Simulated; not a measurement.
C₂H₆O₂Si, SMILES `C=C[SiH](O)O`. Charge 0, multiplicity 1.

```xyz
11

C    -1.606   -0.788   -0.580
C    -0.702    0.157   -0.830
Si    0.927    0.261    0.039
O     0.901   -0.963    1.138
O     1.156    1.738    0.726
H    -2.561   -0.826   -1.096
H    -1.420   -1.563    0.157
H    -0.937    0.910   -1.582
H     2.092    0.131   -0.869
H     1.708   -1.133    1.625
H     0.443    2.077    1.270
```

Q: Give the diagnostics of a CCSD(T)/def2-TZVPP run (frozen core). (Estimate.)

A: The calculation gave: T1 = 0.0117, largest single amplitude 0.013, largest double 0.062, (T) share of the correlation energy 3.8 %, 9 CCSD cycles. The RHF solution is stable towards an unrestricted one. T1 lies under the customary mark of 0.02 for closed shells.
